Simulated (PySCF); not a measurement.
C2HCl2, SMILES C(Cl)=[C]Cl (connectivity only; charge and spin as stated), charge +1, multiplicity 1. Atoms are numbered in the order given.

```xyz
5

Cl    -0.1872    -2.0600     0.0000
C      0.3092    -0.5809     0.0000
C      0.7354     0.6464     0.0000
Cl    -0.2893     1.9900     0.0000
H      1.8325     0.7958     0.0000
```
Charge +1, spin multiplicity 1.

Geometry: PBE0-D3(BJ)/def2-SVP. The multiplicity is an assumed one; other spin states were not compared. The isomer is the one that the SMILES or the coordinates give; other isomers of the formula were not compared.

Two levels are set side by side: PBE/pcSseg-2 (PySCF) and PBE0/pcSseg-2 (PySCF). GIAO shifts against HCl (³⁵Cl), TMS (¹H), TMS (¹³C) at the same level; non-relativistic, no solvent, atoms listed together averaged. Without spin–orbit terms, shifts of atoms bonded to Cl or Br come out too high at both levels. Differences are taken from unrounded values.

```tsv
quantity	PBE0	PBE	PBE minus PBE0
δ(³⁵Cl) of Cl1 (ppm)	915.4	960.7	45.3
δ(¹³C) of C2 (ppm)	458.8	448.0	-10.8
δ(¹³C) of C3 (ppm)	103.1	103.9	0.8
δ(³⁵Cl) of Cl4 (ppm)	92.5	160.6	68.1
δ(¹H) of H5 (ppm)	10.72	10.40	-0.32
```

Rough cost on one machine, each run with all the roots and properties that it gave: PBE0 against PBE within a factor of 2.
